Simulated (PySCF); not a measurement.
Someone meant to run HF/3-21G (PySCF) on C₆H₁₁, charge +1, singlet, geometry from GFN2-xTB (a state made from the parent by changing its charge).

PySCF was given this input:
```python
from pyscf import gto, scf

mol = gto.M(
    atom='''
C     0.17109133   -1.34179267    0.45207404
C     1.35365749   -0.56831430    0.22308935
C     1.16085188    0.80755841   -0.40211485
C    -0.18533439    1.40105423   -0.00005064
C    -1.31921461    0.47948875   -0.43724979
C    -1.16504282   -0.90149454    0.18740709
H     0.29555562   -2.32925430    0.88686916
H     1.86750313   -0.50014755    1.19979540
H     2.08202419   -1.17845551   -0.33560283
H     1.97333324    1.46693591   -0.09877929
H     1.20639929    0.72366863   -1.48945291
H    -0.30824180    2.37948195   -0.46038736
H    -0.21840124    1.53506162    1.08275270
H    -1.31109673    0.39064769   -1.52511811
H    -1.69390528   -1.67794531   -0.38909618
H    -1.70592877   -0.97285044    1.14917083
''',
    basis='3-21g',
    charge=1,
    verbose=4,
)

mf = scf.RHF(mol)
mf.kernel()
```

Output, abridged:

```
Traceback (most recent call last):
  File "input.py", line 3, in <module>
  File "site-packages/pyscf/gto/mole.py", line 119, in M
  File "site-packages/pyscf/gto/mole.py", line 2604, in build
  File "site-packages/pyscf/gto/mole.py", line 2392, in nelec
RuntimeError: Electron number 45 and spin 0 are not consistent
Note mol.spin = 2S = Nalpha - Nbeta, not 2S+1
```

Q: Diagnose this run.

A: The line of atom 14 (H) was lost. The program stops before any SCF cycle: `RuntimeError: Electron number 45 and spin 0 are not consistent`. Mend: put the missing hydrogen line back.
```diff
+H    -2.28329493    0.90385803   -0.15908266
```
The mended run converges to -232.03531 Eh.
